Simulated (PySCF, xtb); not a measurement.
CH₅Ge₂N, SMILES [CH]1=[N][GeH2][GeH2]1.

GFN2-xTB (xtb) at its own geometry gives an orbital gap of 2.56 eV and a dipole moment of 2.22 D.

Geometry: B3LYP-D3(BJ)/def2-SVP. This is a generated structure with no PubChem entry under its InChIKey; it may be hypothetical.

Problem. What does PBE/def2-TZVP (PySCF) give? (Estimate from the structure and the level; the computed values follow.)

Solution. gap 3.39 eV (levels -5.37 and -1.98 eV), dipole 1.54 D.
